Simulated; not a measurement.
Calculated with an electronic-structure code (gas phase, PBE0-D4/def2-TZVP geometries, no zero-point term in ΔE). CCSD(T)/CBS is the MP2 limit (def2-TZVPP, def2-QZVPP) plus CCSD(T) − MP2 in def2-TZVPP, frozen cores. Each species was taken in one conformer, which may not be the lowest. Close contacts that the SMILES don't draw, and that count in the energies: H···Si 1.63 Å in `O[SiH]1C[SiH2]1`.

Consider the redistribution: `N[Si]1(O)C[SiH2]1` + `BOC=N` → `O[SiH]1C[SiH2]1` + `N=COBN`.

| species | CCSD/def2-TZVPP energy (Eh) |
| --- | --- |
| `N[Si]1(O)C[SiH2]1` | -750.16597 |
| `BOC=N` | -195.00479 |
| `O[SiH]1C[SiH2]1` | -694.84910 |
| `N=COBN` | -250.34232 |

Work out ΔE.

ΔE = (-694.84910) + (-250.34232) − (-750.16597) − (-195.00479) = -0.02066 Eh = -13.0 kcal/mol. CCSD(T)/CBS gives -12.7 kcal/mol.

Largest T1 diagnostic among the species: 0.015.

In def2-TZVPP, CCSD(T) changes the Hartree–Fock value by −4.6 kcal/mol (the triples alone add −0.6 kcal/mol) and MP2 changes it by −3.4 kcal/mol. From PBE to PBE0 (25 % exact exchange), in def2-TZVPP and without D4, ΔE moves by +1.3 kcal/mol.

Wall times of runs on species here (8 to 12 atoms): PBE0-D4/def2-TZVPP single point (4 runs), 2 to 3.6 s each on 2 to 4 threads; PBE0-D4/def2-TZVP vibrational analysis (3 runs), 77 s to 3 min each on 2 threads. They ran on various Arm Neoverse and Intel Xeon processors. The hosts were shared with other jobs. The program was a development build.
